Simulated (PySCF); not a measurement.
Structure problem from calculated spectra and properties.

Formula: C4H13BO.

| Property | Result |
| --- | --- |
| XPS | B1s 194.2, C1s 291.1 (×2), C1s 292.8 (×2), O1s 539.9 eV [ΔSCF SCAN, pcX-2 on the ionised atom, pcseg-1 elsewhere, spin-free X2C] |
| UV, first state | lowest singlet excitation: 7.81 eV (159 nm, f = 0.083) [TDDFT wB97X-D/def2-SVPD] |
| 13C NMR | chemical shifts (computed TMS as zero) by class: 76.7 (2 C), 15.8 (2 C) ppm [GIAO KT2/pcSseg-1] |
| Triplet | lowest triplet excitation (Tamm–Dancoff): 7.63 eV [TDA wB97X-D/def2-SVPD] |
| Dipole | 5.00 D [wB97X-D/def2-SVPD] |
| Rotational structure | rotational constants A, B, C: 4.069, 2.715, 1.873 GHz [PBE0-D3(BJ)/def2-SVP] |
| 1H NMR | chemical shifts (computed TMS as zero) by class: 3.59 (4 H), 3.14 (3 H), 1.25 (6 H) ppm [GIAO KT2/pcSseg-1] |
| Polarisability | 74.0 au [wB97X-D/def2-SVPD] |

The electronic properties come from PySCF, for the isolated species, density fitting. Levels stand in brackets. One conformer (not necessarily the lowest) at the PBE0-D3(BJ)/def2-SVP geometry, without solvent, vibrations or thermal averaging. NMR values are class means; diastereotopic atoms form classes of their own.

Question: Give a SMILES that accounts for the data.

Answer: 4 carbons fall into 2 classes; from least to most shielded: carbon bonded to C, O and 2 H (76.7 ppm, 2 C, up to 3.8 ppm apart in this geometry), carbon bonded to C and 3 H (15.8 ppm, 2 C, up to 2.4 ppm apart in this geometry). Hydrogen classes from least to most shielded: 4 H on 2 like atoms (carbon bonded to C, O and 2 H) (3.59 ppm, a mean of values up to 0.8 ppm apart in this geometry), 3 H on a boron bonded to O and 3 H (3.14 ppm), 6 H on 2 like atoms (carbon bonded to C and 3 H) (1.25 ppm, a mean of values up to 1.2 ppm apart in this geometry). The core levels belong to: B1s 194.2 eV, boron bonded to O and 3 H; C1s 291.1 eV, carbon bonded to C and 3 H; C1s 292.8 eV, carbon bonded to C, O and 2 H; O1s 539.9 eV, oxygen bonded to B and 2 C. One atom of each topological class was ionised and stands for its class. The optimised geometry has point group C1 and is an asymmetric top. Structure: B(OEt2)H3 (`[H]B([H])([H])<-O(CC)CC`). The assignments are read from this structure; whether some other isomer fits the data as well wasn't checked.

Timing: 4 timed runs behind this (inputs of 19 atoms) took 74 s to 3 min of wall time each, on one thread of AMD EPYC. Among them: KT2/pcSseg-1 NMR shielding, 74 s; TDDFT wB97X-D/def2-SVPD, 1.8 min; PBE0-D3(BJ)/def2-SVP geometry optimisation, 3 min. This isn't a like-for-like benchmark. The hosts were shared, so the times are rough.
